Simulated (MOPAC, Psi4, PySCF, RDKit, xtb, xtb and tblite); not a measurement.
Two geometries of C5H16SSi2, SMILES CS[SiH2][SiH2]C(C)(C)C, relaxed at GFN2-xTB with one dihedral held; other torsions can differ between them too.

Structure A

```
24

C      4.3350    -1.3725    -0.4469
S      3.5286    -1.6247     1.1629
Si     1.5079    -1.0816     0.6457
Si     0.5347    -2.7834    -0.5887
C     -1.3219    -2.4039    -0.8944
C     -1.9444    -3.5198    -1.7303
C     -1.4734    -1.0802    -1.6431
C     -2.0643    -2.3096     0.4379
H      5.3878    -1.5954    -0.3103
H      3.9053    -2.0460    -1.1827
H      4.2130    -0.3392    -0.7571
H      0.9503    -0.8159     1.9677
H      1.6450     0.2146    -0.0292
H      0.6315    -4.0983     0.0657
H      1.1694    -2.9570    -1.9114
H     -3.0009    -3.3214    -1.9109
H     -1.8629    -4.4771    -1.2203
H     -1.4470    -3.6053    -2.6940
H     -0.9558    -1.1145    -2.5999
H     -1.0673    -0.2533    -1.0620
H     -2.5253    -0.8702    -1.8378
H     -3.1235    -2.1117     0.2714
H     -1.6645    -1.5049     1.0534
H     -1.9808    -3.2408     0.9950
```

Structure B

```
24

C     -4.3130    -0.2695    -0.2998
S     -3.5630    -0.9026     1.2325
Si    -1.5148    -1.2186     0.6434
Si    -0.8674     0.2675    -1.0090
C      1.0464     0.3353    -1.1113
C      1.4683     1.1921    -2.3029
C      1.6178     0.9477     0.1671
C      1.6144    -1.0725    -1.2868
H     -5.3637    -0.1056    -0.0841
H     -4.2099    -1.0035    -1.0927
H     -3.8402     0.6653    -0.5839
H     -1.4537    -2.6176     0.2012
H     -0.8430    -1.1539     1.9379
H     -1.3800    -0.1377    -2.3316
H     -1.3444     1.6494    -0.8182
H      2.5549     1.2512    -2.3679
H      1.0965     0.7703    -3.2341
H      1.0800     2.2041    -2.2097
H      1.2441     1.9594     0.3123
H      1.3498     0.3543     1.0399
H      2.7056     0.9957     0.1139
H      2.7008    -1.0371    -1.3712
H      1.3628    -1.7055    -0.4367
H      1.2232    -1.5394    -2.1888
```

Task: Which is lower in energy at the level PBE0-D3(BJ)/def2-SVP // GFN2-xTB (Psi4), and by how much?

Result: A is lower, by 2.01 kJ/mol (dihedral C1–S2–Si3–Si4: 75° in A, 30° in B).

E(B) − E(A) in kJ/mol at the other levels, on the same two geometries: GFN2-xTB (xtb and tblite) 1.27; MMFF94 // GFN2-xTB (RDKit) 8.28; PBE0/def2-SVP // GFN2-xTB (Psi4) 2.95; PBE/def2-SVP // GFN2-xTB (Psi4) 3.16; PBE-D3(BJ)/def2-SVP // GFN2-xTB (Psi4) 2.15; UFF // GFN2-xTB (RDKit) 8.33; PM3, restricted, heats of formation // GFN2-xTB (MOPAC) 0.47; PM7, restricted, heats of formation // GFN2-xTB (MOPAC) 5.87; GFN1-xTB // GFN2-xTB (xtb) -3.71; restricted B3LYP/6-31G*, spherical d, density fitting // GFN2-xTB (PySCF) 2.91; restricted B3LYP/6-311+G**, spherical d, density fitting // GFN2-xTB (PySCF) 2.90; restricted MP2 (frozen core)/3-21G // GFN2-xTB (PySCF) 1.60; restricted B3LYP/3-21G, density fitting // GFN2-xTB (PySCF) 2.70.
